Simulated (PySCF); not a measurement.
# Ionisation energy of Fr⁴⁶⁺ by level of theory

Fr⁴⁶⁺ [Kr] 4d5 [4d3/2^4 4d5/2^1, M_J = 5/2] → Fr⁴⁷⁺ [Kr] 4d4 [4d3/2^4, M_J = 0], as a difference of total energies. Calculation: PySCF 2.14, in an uncontracted even-tempered set (16 s from 6.3 bohr⁻², ratio 2.8; 14 p from 8.2 bohr⁻², ratio 2.8; 9 d from 8.2 bohr⁻², ratio 2.8; 3 f from 32 bohr⁻², ratio 3); the two-component X2C-1e Hamiltonian. Correlated levels: [Ar] 3d10 frozen; the 90 highest virtual spinors dropped. "Screened" scales the spin-orbit matrix elements by Boettger's factors to mimic the two-electron term; Breit and QED terms are absent.

```tsv
method	ionisation energy (eV)
GHF (spin-free)	2480.1
GMP2 (spin-free)	2479.9
GHF (screened spin-orbit)	2450.0
GMP2 (screened spin-orbit)	2449.8
```

Breit and QED terms and the two-electron picture change are absent.

The spin-free rows relax to the high-spin LS determinant and lack the spin-orbit shift.

The labels give the starting determinants; with spin-orbit coupling the two ends relaxed to ⟨J²⟩ = 8.75, ⟨L²⟩ = 6.78, ⟨S²⟩ = 2.81 and ⟨J²⟩ = 0.00, ⟨L²⟩ = 2.57, ⟨S²⟩ = 2.57.

For comparison: 2450 ± 4 eV (theoretical estimate listed by NIST; NIST Atomic Spectra Database, ionization energies).
